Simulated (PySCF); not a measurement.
Radon: a sound run and one with changed settings

Sound run: Rn [Rn], Rn⁺ [Xe] 4f14 5d10 6s2 6p5. Calculation: PySCF 2.14, in cc-pVTZ-PP with ECP60MDF (5s4p3d1f, 39 functions); a scalar-relativistic core potential. The sound run starts from symmetry-adapted Hartree-Fock orbitals and uses a fine grid where one is needed.

Changed run: 14 angular points. This setting is unsound on purpose.

```
species  method  sound run (hartree)  changed run (hartree)  converged
     Rn     UHF           -287.54278             -287.54278        yes
     Rn   M06-L           -288.81243             -288.81243        yes
     Rn    MN15           -288.09596             -288.09596        yes
    Rn⁺     UHF           -287.14429             -287.14429        yes
    Rn⁺   M06-L           -288.38744             -288.39113        yes
    Rn⁺    MN15           -287.67002             -287.67027        yes
```

Ionisation energy of Rn:

```tsv
method	sound run (eV)	changed run (eV)
UHF	10.844	10.844
M06-L	11.565	11.464
MN15	11.590	11.584
```

A coarse angular grid integrates products of high-l functions wrongly, so density functionals can shift, and the SCF can exploit the error; Hartree-Fock and MP2 need no grid.

For comparison, NIST gives 10.748 eV between the lowest levels.

Time and hardware: 16 of the runs behind this (PySCF) needed 0.02 to 1.7 s of wall time each (median 0.12 s), on one thread of Arm Neoverse V1. The hosts were shared with other jobs. Work shared with other runs, such as the integrals, isn't counted.
